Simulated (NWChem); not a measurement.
# C₂H₅AgS; SMILES of its parts C=C.[SH][Ag]

```xyz
9

Ag     0.0038    -0.0541     0.0000
S      0.0558     2.2583     0.0000
H     -1.2889     2.4028     0.0000
C      0.0137    -2.2290    -0.6817
C      0.0137    -2.2290     0.6817
H     -0.9169    -2.3167    -1.2513
H      0.9448    -2.3057    -1.2520
H      0.9448    -2.3057     1.2520
H     -0.9169    -2.3167     1.2513
```
Atoms are numbered in this order, from 1.

Results from NWChem. Geometry: optimised at PBE0/def2-SVP. Not confirmed as a minimum by frequencies. def2 effective core potentials on Ag; no spin-orbit coupling. Level M06-L/def2-SVP: energy and gradient on several grids; changes count from the extra-fine grid, which is no exact limit either.

```csv
grid,size of the energy change (μHa),largest change of a gradient component (μHa/bohr),"time, medium = 1 (rough)"
xcoarse,20000,9000,about 1
coarse,1000,2000,about 1
medium,< 10,400,about 1
fine,< 10,200,about 1
xfine,< 10,< 30,2
```
